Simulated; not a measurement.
Cost and result for the atomization energy of C2H8N2Si, SMILES `C[SiH2]C(=N)N` (13 atoms, 12 bonds).

Z-matrix (Å, degrees):
```
C
Si 1 1.858
H 1 1.092 2 108.8
H 1 1.092 2 111.4 3 120.4
H 1 1.092 2 110.7 3 -118.5
C 2 1.901 1 109.8 3 52.4
H 2 1.488 1 111.9 3 -67.4
H 2 1.495 1 112.0 3 172.3
N 6 1.368 2 118.2 1 150.6
N 6 1.278 2 115.1 1 -33.1
H 9 1.008 6 119.4 2 -173.5
H 9 1.005 6 119.3 2 -19.7
H 10 1.024 6 112.4 2 -177.8
```

Total charge 0; spin multiplicity 1. Geometry: relaxed with PBE0-D4/def2-TZVP. It is one conformer, not always the lowest. Program: an electronic-structure code. All runs use 4 threads of an Arm Neoverse V1 on a shared host. Times are those of one run each, without the atoms' runs, and a repeat can differ threefold. Electronic energies, without spin–orbit coupling; frozen cores. CCSD(T)/CBS adds CCSD(T) − MP2 in def2-TZVPP to the MP2 limit, and its time is that of the two runs behind it. T1 = 0.013. B3LYP takes the VWN-RPA correlation (the form of Gaussian; ORCA's B3LYP/G).

CCSD(T)/CBS is a level of theory with its own doubt, some kJ/mol a heavy atom from the limit and from the frozen cores, so smaller differences don't rank the functionals.

| level | functions | wall time | atomization (kJ/mol) | difference from CCSD(T)/CBS | per bond |
| --- | --- | --- | --- | --- | --- |
| PBE-D4/def2-TZVPP (with forces) | 278 | 2.8 s | 4861.9 | 118.2 | 9.9 |
| PBE0-D4/def2-TZVPP | 278 | 3.1 s | 4763.4 | 19.7 | 1.6 |
| r2SCAN-D4/def2-TZVPP (with forces) | 278 | 5 s | 4746.4 | 2.7 | 0.2 |
| B3LYP-D4/def2-TZVPP (with forces) | 278 | 5.5 s | 4778.0 | 34.3 | 2.9 |
| B2PLYP/def2-TZVPP | 278 | 6.5 s | 4707.4 | -36.3 | -3.0 |
| ωB97X-V/def2-TZVPP | 278 | 8.5 s | 4776.5 | 32.8 | 2.7 |
| ωB97M-V/def2-TZVPP (with forces) | 278 | 13 s | 4773.8 | 30.1 | 2.5 |
| MP2/def2-QZVPP | 538 | 29 s | 4735.6 | -8.1 | -0.7 |
| CCSD(T)/def2-TZVPP | 278 | 3.7 min | 4605.9 | -137.8 | -11.5 |
| CCSD(T)/CBS(def2) | – | 4.2 min | 4743.7 | 0.0 | 0.0 |

The D4 term adds +41.2 kJ/mol with B3LYP and +21.7 kJ/mol with PBE0; it sums over pairs of atoms, weighted by their polarisabilities, and B3LYP, whose exchange is more repulsive, gets the larger term. From PBE to PBE0 (25 % exact exchange), in def2-TZVPP and without D4, the atomization energy moves by −94.4 kJ/mol: exact exchange takes away binding that semilocal exchange gives to molecules. In def2-TZVPP, CCSD(T) changes the Hartree–Fock value by +1266.8 kJ/mol (the triples alone add +74.2 kJ/mol) and MP2 changes it by +1314.6 kJ/mol; breaking electron pairs costs correlation energy, which Hartree–Fock lacks.
